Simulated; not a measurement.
Correlation energies from several functionals, in hartree. Species: Cu [Ar] 3d10 4s1; Og [Rn] 5f14 6d10 7s2 7p6; Sn39+ [Ne] 3s1. Method: non-relativistic Kohn-Sham, exchange-only LDA, spin-polarised, spherical densities, point nucleus; computed with a radial shooting solver on a logarithmic mesh with Libxc functionals. Every spin shell is full or empty, so the densities are truly spherical. Functionals are evaluated on that one density, not self-consistently.

| functional | Cu | Og | Sn39+ |
|---|---|---|---|
| PW92 | -2.5403 | -12.883 | -1.3697 |
| PZ | -2.5354 | -12.904 | -1.3731 |
| Chachiyo | -2.5002 | -12.758 | -1.3600 |
| PBE | -1.3379 | -7.8537 | -0.46035 |
| PBEsol | -1.5359 | -8.7195 | -0.55469 |
| P86 | -1.5213 | -8.7804 | -0.77720 |
| AM05 | -2.3370 | -12.232 | -1.2412 |
| TPSS | -1.3405 | -7.8480 | -0.46242 |
| SCAN | -1.3630 | -7.9073 | -0.46762 |
| Tao-Mo | -1.2743 | -7.7174 | -0.42429 |

Time and hardware: 3 timed runs behind this took 0.09 to 0.32 s of wall time each, on one thread (processor not recorded).
